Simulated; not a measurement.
Results of a calculation; reference values are marked as such.
Isoelectronic series with 59 electrons, each ion in its NIST ground configuration. Level of theory: scalar-relativistic Kohn-Sham, PBEsol, spin-polarised, spherical densities, finite nucleus; open shells are filled with parallel spins first (spin-orbit coupling, left out, can overturn this in heavy ions); Fermi nuclear charge, rms radius of each element as measured or else 0.836 A^(1/3) + 0.57 fm (a radial shooting solver on a logarithmic mesh with Libxc functionals). Total energies (hartree) and mean radii <r> (bohr) (* marks an orbital that is empty in some or all of the ions):

| ion | configuration | E (hartree) | 4f down | 4f up | 5p up* | 5s down* |
|---|---|---|---|---|---|---|
| Dy7+ | [Kr] 4d10 4f9 5s2 5p2 | -12138.6856 | 0.7520 | 0.7502 | 1.345 | 1.214 |
| Tm10+ | [Kr] 4d10 4f11 5s2 | -13531.5870 | 0.6634 | 0.6595 | 1.208 | 1.102 |
| Hf13+ | [Kr] 4d10 4f11 5s2 | -15016.3043 | 0.5757 | 0.5731 | 1.079 | 0.9928 |
| Re16+ | [Kr] 4d10 4f11 5s2 | -16593.6172 | 0.5128 | 0.5109 | 0.9752 | 0.9033 |
| Pt19+ | [Kr] 4d10 4f12 5s1 | -18266.6550 | 0.4691 | 0.4695 | 0.8969 | 0.8328 |
| Tl22+ | [Kr] 4d10 4f13 | -20039.1853 | 0.4345 | 0.4341 | 0.8311 | 0.7726 |
| Po25+ | [Kr] 4d10 4f13 | -21912.3186 | 0.4011 | 0.4008 | 0.7699 | 0.7167 |
| Fr28+ | [Kr] 4d10 4f13 | -23889.9369 | 0.3729 | 0.3727 | 0.7172 | 0.6679 |
| Th31+ | [Kr] 4d10 4f13 | -25976.1779 | 0.3488 | 0.3486 | 0.6713 | 0.6248 |
| Np34+ | [Kr] 4d10 4f13 | -28176.0293 | 0.3279 | 0.3277 | 0.6309 | 0.5864 |
| Cm37+ | [Kr] 4d10 4f13 | -30493.5883 | 0.3095 | 0.3094 | 0.5951 | 0.5520 |
| Es40+ | [Kr] 4d10 4f13 | -32935.3263 | 0.2932 | 0.2931 | 0.5630 | 0.5207 |
| No43+ | [Kr] 4d10 4f13 | -35507.5587 | 0.2786 | 0.2785 | 0.5341 | 0.4923 |

4f down drops below 5s down between Re16+ and Pt19+. 4f up drops below 5p up between Tm10+ and Hf13+.

Cost: 13 timed runs behind this took 0.21 to 0.25 s of wall time each (median 0.23 s), on one thread (processor not recorded).
